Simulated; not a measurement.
Reactions of CH₅BO₃ (`COB(O)O`).

Calculated with an electronic-structure code (gas phase, PBE0-D4/def2-TZVP geometries, no zero-point term in ΔE). CCSD(T)/CBS is the MP2 limit (def2-TZVPP, def2-QZVPP) plus CCSD(T) − MP2 in def2-TZVPP, frozen cores. This one scheme is used for every species, atoms too. Open shells (•) are unrestricted, without spin–orbit coupling. Spin–orbit coupling would lower the free atoms: a little for B, C, O. One conformer a species, not always the lowest.

Problem. Order these by ΔE at CCSD(T)/CBS, lowest first. (Estimate.)
A. `COB(O)O` + H–F → `COB(O)F` + H₂O
B. `COB(O)O` + `FC(F)(F)S` → `OB(O)SC(F)(F)F` + CH₃OH
C. `COB(O)O` → B• + C• + 5 H• + 3 O•
D. `COB(O)O` + NH₃ → `COB(N)O` + H₂O

Solution. A (-0.16 eV), D (+0.33 eV), B (+0.71 eV), C (+44.05 eV).

Largest T1 diagnostic: 0.014, for B•.

Wall-clock times of runs on species here: PBE0-D4/def2-TZVP vibrational analysis (8 runs), 0.8 s to 2.7 min each. They ran on 2 to 4 threads of AMD EPYC 7R13 or Arm Neoverse V2 (where recorded). Some shared hosts; development build.
